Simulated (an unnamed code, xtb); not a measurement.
Isomers of C4H5FGeO in order of energy

6 gas-phase structures of C4H5FGeO, from a drawn sample of its isomers (lower ones may exist). Each was relaxed with GFN2-xTB:

A. `Fc1coc[c]1[GeH3]`, a singlet
B. `Fc1occ[c]1[GeH3]`, a singlet
C. `Fc1cc[c]([GeH3])o1`, a singlet
D. `Fc1co[c]([GeH3])c1`, a singlet
E. `Fc1c[c]([GeH3])co1`, a singlet
F. `Fc1cco[c]1[GeH3]`, a singlet

**Question.** Which do you expect lowest at r2SCAN-D4/def2-SVP, and how would the others follow?

**Answer.** Calculated order at r2SCAN-D4/def2-SVP: B (0.0), E (0.8), C (1.1), A (3.2), F (3.8), D (5.4) kcal/mol. Less than 1 kcal/mol parts B and E; E and C; A and F, so the order within those pairs means little.

Energies above the lowest of each column, in kcal/mol; the last columns are at B3LYP/def2-SVP geometries:

| structure | GFN2-xTB | HF/STO-3G | r2SCAN-D4/def2-SVP | B3LYP/def2-SVP | CCSD(T)/def2-SVP + ΔMP2/def2-TZVPP |
| --- | --- | --- | --- | --- | --- |
| B | 1.4 | 0.0 | 0.0 | 0.0 | 0.0 |
| E | 3.0 | 0.7 | 0.8 | 0.7 | 0.5 |
| C | 0.3 | 0.2 | 1.1 | 0.5 | 1.0 |
| A | 2.0 | 3.6 | 3.2 | 2.6 | 2.9 |
| F | 0.0 | 2.8 | 3.8 | 3.1 | 3.9 |
| D | 1.4 | 4.2 | 5.4 | 4.5 | 5.1 |

CCSD(T)/def2-SVP + ΔMP2/def2-TZVPP puts B lowest, with E within 1 kcal/mol; GFN2-xTB picks F. B keeps a small imaginary mode. ΔMP2 is the change of the MP2 energy from the smaller to the larger basis.

Over these structures GFN2-xTB departs from r2SCAN-D4/def2-SVP by 2.0 kcal/mol on average once a common shift is removed. The r2SCAN-D4/def2-SVP energy: about 1.6 s on a shared host (unnamed code).

Hardware for the timed runs behind this: 2 threads of Intel Xeon 6975P-C (Granite Rapids). The machines were shared with other jobs. The unnamed code was a development build.
